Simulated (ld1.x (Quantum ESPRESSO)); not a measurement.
## Pseudopotential generation for Zn: ultrasoft, PBE, scalar-relativistic.

Input for ld1.x (Quantum ESPRESSO) 7.5:

```
&input
   title='Zn', zed=30., rel=1, dft='PBE', iswitch=3,
   config='[Ar] 3d10 4s2 4p0',
   nld=3, rlderiv=1.70, eminld=-11.0, emaxld=5.0, deld=0.04
 /
 &inputp
   pseudotype=3, tm=.true., lloc=-1, rcloc=0.80,
   nlcc=.false.,
   which_augfun='PSQ', rmatch_augfun_nc=.true.,
   file_pseudopw='Zn.UPF', file_wfcaegen='ae.wfc', file_wfcncgen='nc.wfc', file_beta='beta', file_chi='chi', file_wfcusgen='us.wfc'
 /
6
3S  1  0   2.00   0.00  0.95  1.00  0.0
4S  2  0   2.00   0.00  0.95  1.00  0.0
3P  2  1   6.00   0.00  1.10  1.15  0.0
4P  3  1   0.00   0.00  1.10  1.15  0.0
3D  3  2  10.00   0.00  1.20  1.55  0.0
3D  3  2   0.00   1.90  1.20  1.55  0.0
 &test
   configts(1)='3s2 3p6 3d10 4s2 4p0'
 /
```

Command:

```bash
ld1.x < Zn.in > Zn.out
```

Output (shortened: banner, matrices, multipoles, cross overlaps and the repeated all-electron block are left out):

```
Program LD1 v.7.5
     --------------------------- All-electron run ----------------------------

     Zn
     scalar relativistic calculation

     atomic number is 30.00
     dft =PBE   lsd =0 sic =0 latt =0  beta=0.20 tr2=1.0E-14
     Exchange-correlation= PBE
                           (   1   4   3   4   0   0   0)
     mesh =1201 r(mesh) =  99.36527 a.u. xmin = -7.00 dx = 0.01250
     1 Ry =  13.60569312 eV, c = 137.03599908

     n l     nl                  e(Ry)          e(Ha)          e(eV)
     1 0     1S 1( 2.00)      -700.1289      -350.0645     -9525.7391
     2 0     2S 1( 2.00)       -85.1358       -42.5679     -1158.3320
     2 1     2P 1( 6.00)       -73.7947       -36.8974     -1004.0284
     3 0     3S 1( 2.00)        -9.4984        -4.7492      -129.2320
     3 1     3P 1( 6.00)        -6.1299        -3.0650       -83.4022
     3 2     3D 1(10.00)        -0.7453        -0.3726       -10.1401
     4 0     4S 1( 2.00)        -0.4394        -0.2197        -5.9784
     4 1     4P 1( 0.00)        -0.0820        -0.0410        -1.1157

     final scf error:  2.0E-15 reached in  27 iterations

     Etot =   -3592.040867 Ry,   -1796.020433 Ha,  -48872.205716 eV

     Ekin =    3649.231452 Ry,    1824.615726 Ha,   49650.323265 eV
     Encl =   -8655.752198 Ry,   -4327.876099 Ha, -117767.508157 eV
     Eh   =    1557.506062 Ry,     778.753031 Ha,   21190.949512 eV
     Exc  =    -143.026182 Ry,     -71.513091 Ha,   -1945.970336 eV

     normalization and overlap integrals

     s(1S/1S) =  1.000000  <r> =   0.0503  <r2> =    0.0034  r(max) =   0.0329
     s(2S/2S) =  1.000000  <r> =   0.2262  <r2> =    0.0604  r(max) =   0.1894
     s(2P/2P) =  1.000000  <r> =   0.1983  <r2> =    0.0482  r(max) =   0.1513
     s(3S/3S) =  1.000000  <r> =   0.6810  <r2> =    0.5360  r(max) =   0.5908
     s(3P/3P) =  1.000000  <r> =   0.7133  <r2> =    0.6015  r(max) =   0.5908
     s(3D/3D) =  1.000000  <r> =   0.9115  <r2> =    1.1324  r(max) =   0.5691
     s(4S/4S) =  1.000000  <r> =   2.6547  <r2> =    8.2934  r(max) =   2.0882
     s(4P/4P) =  1.000000  <r> =   4.3426  <r2> =   23.2889  r(max) =   3.0765

     ------------------------ End of All-electron run ------------------------

     --------------------- Generating US pseudopotential ---------------------

      Generating local potential from pseudized AE potential:
      Matching radius rcloc =   0.8000

      Local pseudo, rcloc= 0.798 Estimated cut-off energy=    39.08 Ry
      Wfc-us  3S rcutus= 0.999  Estimated cut-off energy=    52.62 Ry
      Wfc-us  4S rcutus= 0.999  Estimated cut-off energy=   102.18 Ry
      Wfc-us  3P rcutus= 1.160  Estimated cut-off energy=    62.40 Ry
      Wfc-us  4P rcutus= 1.160  Estimated cut-off energy=   115.84 Ry
      Wfc-us  3D rcutus= 1.566  Estimated cut-off energy=    47.90 Ry
      Wfc-us  3D rcutus= 1.566  Estimated cut-off energy=    88.31 Ry

     Q pseudized with Bessel functions
     Expected ecutrho=     406.7847 due to l1=  0   l2=  2

     ------------------- End of pseudopotential generation -------------------

     Computing logarithmic derivative in   1.69905
     Computing logarithmic derivative in   1.69905
     Computing the partial wave expansion
     R is outside the sphere for l=    0 j= 0.00
     R is outside the sphere for l=    0 j= 0.00
     R is outside the sphere for l=    1 j= 0.00
     R is outside the sphere for l=    1 j= 0.00
     R is outside the sphere for l=    2 j= 0.00
     R is outside the sphere for l=    2 j= 0.00

     ---------------------- Testing the pseudopotential ----------------------

     Zn
     scalar relativistic calculation

     atomic number is 30.00   valence charge is 20.00
     dft =PBE   lsd =0 sic =0 latt =0  beta=0.20 tr2=1.0E-14
     mesh =1201 r(mesh) =  99.36527 xmin = -7.00 dx = 0.01250

     n l     nl             e AE (Ry)        e PS (Ry)    De AE-PS (Ry)
     1 0     3S   1( 2.00)       -9.49837       -9.49830       -0.00007
     2 1     3P   1( 6.00)       -6.12995       -6.12988       -0.00006
     3 2     3D   1(10.00)       -0.74529       -0.74524       -0.00005
     2 0     4S   1( 2.00)       -0.43941       -0.43938       -0.00002
     3 1     4P   1( 0.00)       -0.08200       -0.08199       -0.00001

     eps = 3.9E-15  iter =  7

     Etot =   -3592.040867 Ry,   -1796.020433 Ha,  -48872.205716 eV
     Etotps =  -456.286817 Ry,    -228.143409 Ha,   -6208.098412 eV

     Ekin =      90.422520 Ry,      45.211260 Ha,    1230.261052 eV
     Encl =   -1093.795338 Ry,    -546.897669 Ha,  -14881.843715 eV
     Ehrt =     404.884935 Ry,     202.442467 Ha,    5508.740169 eV
     Ecxc =     -41.483796 Ry,     -20.741898 Ha,    -564.415802 eV
     Epseu=     183.684863 Ry,      91.842432 Ha,    2499.159883 eV

     ---------------------- End of pseudopotential test ----------------------
```

The ghost test of this file was not conclusive. Its overlap operator is not positive definite in a basis up to 400 Ry (lowest eigenvalue p -0.59, d -0.75), so the file is unfit for use: the generalised eigenproblem breaks down once the basis is large enough, and its test numbers describe a broken file.

Generation and configuration tests took about 3 s on one core of a shared server CPU.
